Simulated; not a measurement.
# Abstraction of F: SiF4 + C2H2FSi → SiF3 + C2H2F2Si

Gas-phase species: SiF4 (silicon tetrafluoride) `F[Si](F)(F)F`, singlet; C2H2FSi `C#C[SiH]F`, doublet; SiF3 (trifluorosilyl) `F[Si](F)F`, doublet; C2H2F2Si `C#C[SiH](F)F`, singlet. A radical takes F: the energy is the difference in strength between two Si–F bonds in different surroundings.

Shapes, held fixed at every level: PBE0-D4/def2-TZVP. Programs: an electronic-structure code. The zero-point and thermal change to 298 K, harmonic and unscaled (PBE0-D4/def2-TZVP), is +1.5 kJ/mol.

Estimate ΔH(298 K) of this reaction.

The highest level, CCSD(T)/CBS estimate, gives ΔH(298 K) = +18.2 kJ/mol; the levels span +4.9 to +21.7. The column of differences is taken from that level and isn't an error. No measured value is set beside it here. Spin contamination: C2H2FSi (⟨S²⟩ up to 0.82). Open shells run unrestricted. The CBS estimate extrapolates MP2 from def2-TZVPP and def2-QZVPP and adds CCSD(T) − MP2 in the triple-zeta set, cores frozen.

| level | kind | ΔH(298 K) (kJ/mol) | less CCSD(T)/CBS estimate |
| --- | --- | --- | --- |
| MP2/def2-SVP | perturbation theory | +4.9 | -13.3 |
| HF/def2-SVP | Hartree–Fock | +20.1 | +1.9 |
| SPW92/def2-TZVPP | LDA | +21.3 | +3.1 |
| BHLYP-D4/def2-TZVPP | global hybrid | +20.7 | +2.5 |
| PBE0-D4/def2-TZVPP | global hybrid | +20.1 | +1.9 |
| CCSD/def2-SVP | coupled cluster or CI | +21.7 | +3.5 |
| CCSD/def2-TZVPP | coupled cluster or CI | +21.3 | +3.1 |
| CCSD(T)/CBS estimate | coupled cluster or CI | +18.2 | 0.0 |

Run times: 28 timed runs behind this (inputs of 4 to 7 atoms) took 0.45 s to 3.1 min of wall time each (median 4.6 s), on 2 to 4 threads of Arm Neoverse V1 or Arm Neoverse V2 (where recorded). Of these: CCSD(T)/def2-SVP single point (4 runs), 1.1 to 8.5 s each; PBE0-D4/def2-TZVP vibrational analysis (4 runs), 21 s to 2.3 min each. This isn't a like-for-like benchmark. Some hosts were shared with other jobs. The program was a development build.
